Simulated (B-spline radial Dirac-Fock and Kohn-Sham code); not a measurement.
Model: ΔSCF Dirac-Fock with Breit, self-energy and vacuum polarisation, finite nucleus, configuration average. Program: an atomic code on a B-spline grid. Correlation and solid-state effects are left out.

Question: Identify the element and charge state from the binding energies below (tabulated ground configuration; the least bound level is included).

| level | binding energy (eV) |
| --- | --- |
| 2p1/2 | 21741.6 |
| 3s | 6326.8 |
| 3p3/2 | 5077.6 |
| 3d5/2 | 4324.8 |
| 4p1/2 | 2023.6 |
| 4d5/2 | 1478.2 |
| 5p | 872.1 |

Answer: U²⁸⁺: Z = 92 with 64 electrons, [Kr] 4d10 4f14 5s2 5p2.

Question: An atom or ion in its tabulated ground configuration has these computed binding energies (the last is its least bound level). Which is it?

```
level  binding energy (eV)
    K             109650.9
   L1              20486.3
   N2               1186.1
   N3                982.3
   P1                53.65
   P3                25.46
 P4,5                 5.18
```

Answer: Th: Z = 90 with 90 electrons, [Rn] 6d2 7s2. The hydrogen-like estimate √(E/Ry) = 89.8 for the K level lies 0.2 below Z (screening lowers it, relativity raises it); the outermost level, at 5.18 eV, points to the charge.
